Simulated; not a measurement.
Values are calculated unless marked as measured or tabulated.
Problem. The hassium ion Hs+, [Rn] 5f14 6d5 7s2. Level of theory: non-relativistic Kohn-Sham, PBE, spin-polarised, spherical densities, point nucleus (a radial shooting solver on a logarithmic mesh with Libxc functionals). Every spin shell is full or empty, so the densities are truly spherical. Functionals are evaluated on that one density, not self-consistently. Rank these exchange functionals by their error against the exact value of the orbitals, and give that value: LDA, B88, PBEsol, PW91, WC, AM05, TPSS, MS2, TASK, MVS.

Solution. Exact: -561.114 hartree. From best to worst, with 100 (|E| - |E exact|)/|E exact| (equal figures are ties): MVS +0.02, PW91 +0.02, B88 +0.04, TPSS -0.50, WC -0.56, MS2 -0.69, PBEsol -1.60, TASK -1.62, AM05 -3.18, LDA -3.32.

The calculation behind this took 0.53 s of wall time on one thread (processor not recorded).
